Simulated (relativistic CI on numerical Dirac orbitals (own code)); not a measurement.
Calculated at this level of theory: Dirac-Coulomb-Breit CI, separate exchange-only KLI orbitals for each configuration, a model potential for QED, unscaled Slater integrals (own radial code, finite nucleus).

CI space (outside the closed core [Ar] 3d10): 4s²4p⁶, 4s²4p⁵4d, 4s²4p⁵4f, 4s4p⁶4d, 4s4p⁶4f, 4s²4p⁵5s, 4p⁶4d4f, 4s²4p⁵5p, 4s²4p⁵5d, 4s4p⁶5s, 4s²4p⁵5f, 4s²4p⁵5g, 4s4p⁶5p, 4p⁶4f5s, 4s4p⁶5d, 4s²4p⁵6s, 4s4p⁶5f, 4s²4p⁵6p, 4s4p⁶5g, 4s²4p⁵6d, 4s²4p⁵6f, 4p⁶4d², 4p⁵4d³, 4p⁵4d²4f, 4p⁵4d²5s, 4p⁵4d²5p, 4p⁶4f², 4p⁵4d4f², 4p⁵4f³, 4p⁵4f²5s, 4p⁵4f²5p, 4p⁶4d5s, 4p⁵4d4f5s, 4p⁵4d5s², 4p⁵4d5s5p. Double excitations out of closed p, d and f shells are left out; levels of such configurations are missing from the list, as are those of other unlisted configurations, and high levels can miss mixing partners. These lack a partner that the ground configuration has and come out too high: 4s²4p⁵5d, 4s²4p⁵5f, 4s²4p⁵5g, 4s²4p⁵6s, 4s²4p⁵6p.

At this charge energies of transitions that change n are usually good to better than 1 %, and those within a shell (Δn = 0) to a few per cent.

Outline of the computed level scheme of Lr LXVIII. Lowest level of each configuration: 4s²4p⁶ ¹S0 at 0.00 eV; 4s²4p⁵4d ³P°0 at 256.08 eV; 4s²4p⁵4f ³D1 at 680.79 eV; 4s4p⁶4d ³D1 at 1044.95 eV; 4s4p⁶4f ³F°2 at 1467.22 eV; 4s²4p⁵5s ³P°2 at 1619.66 eV; 4s²4p⁵5p ³P1 at 1713.45 eV; 4p⁶4d² ³F2 at 2097.04 eV; 4s²4p⁵5d ³P°0 at 2102.87 eV.

Some strong electric-dipole decays among the lowest 45 levels: 4s²4p⁵5s ¹P°1 → 4s²4p⁶ ¹S0 (3.2e+13 s⁻¹); 4s²4p⁵4d ³D°1 → 4s²4p⁶ ¹S0 (2.2e+13 s⁻¹); 4s²4p⁵5p ³D2 → 4s²4p⁵4d ³F°3 (1.8e+13 s⁻¹); 4s4p⁶4d ³D2 → 4s²4p⁵4d ³F°3 (1.4e+13 s⁻¹); 4s4p⁶4f ³F°3 → 4s²4p⁵4f ³G4 (1.3e+13 s⁻¹); 4s4p⁶4f ³F°4 → 4s²4p⁵4f ³G5 (1.3e+13 s⁻¹); 4s4p⁶4d ³D3 → 4s²4p⁵4d ³F°4 (1.3e+13 s⁻¹); 4s²4p⁵5p ³D3 → 4s²4p⁵4d ³F°4 (1.2e+13 s⁻¹).

LS names give the leading component of a level, which can be under half, so a name can repeat, a term be missing and a line seem to break the LS rules.

Cost: the run behind this took 2.9 s of wall time on one thread of Intel Xeon 6975P-C (Granite Rapids). The host was shared, so the time is rough.
